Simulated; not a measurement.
Kinetic energies: the exact non-interacting value of the Kohn-Sham orbitals and orbital-free approximations, as 100 (|E| - |E exact|)/|E exact|, negative where the magnitude is too small. Species: Fr [Rn] 7s1; He [He]; He+ 1s1; Ir49+ [Ar] 3d10. All-electron calculation, non-relativistic Kohn-Sham, r2SCAN, spin-polarised, spherical densities, point nucleus; meta-GGA in the generalised Kohn-Sham scheme. Program: a radial shooting solver on a logarithmic mesh with Libxc functionals. Every spin shell is full or empty, so the densities are truly spherical. Functionals are evaluated on that one density, not self-consistently.

functional,Fr,He,He+,Ir49+
exact (hartree),22475.5,2.87260,2.00016,15070.4
Thomas-Fermi,-4.47,-10.95,-8.41,-4.86
von Weizsacker,-65.58,0.00,0.00,-59.36
TF + vW,+29.95,+89.05,+91.59,+35.78
TF + vW/9,-0.65,+0.16,+2.70,-0.34
LC94,+0.05,-0.16,+2.21,+0.36
revAPBEK,+0.20,+0.65,+2.95,+0.57
Pearson,-0.79,-4.63,-2.37,-0.68
LKT,+15.44,+59.20,+62.51,+19.24
DePristo-Kress,-0.18,-0.02,+2.84,+0.19
Ernzerhof,-0.45,+3.46,+6.59,+0.01

Cost: 4 timed runs behind this took 0.09 to 0.47 s of wall time each, on one thread (processor not recorded).
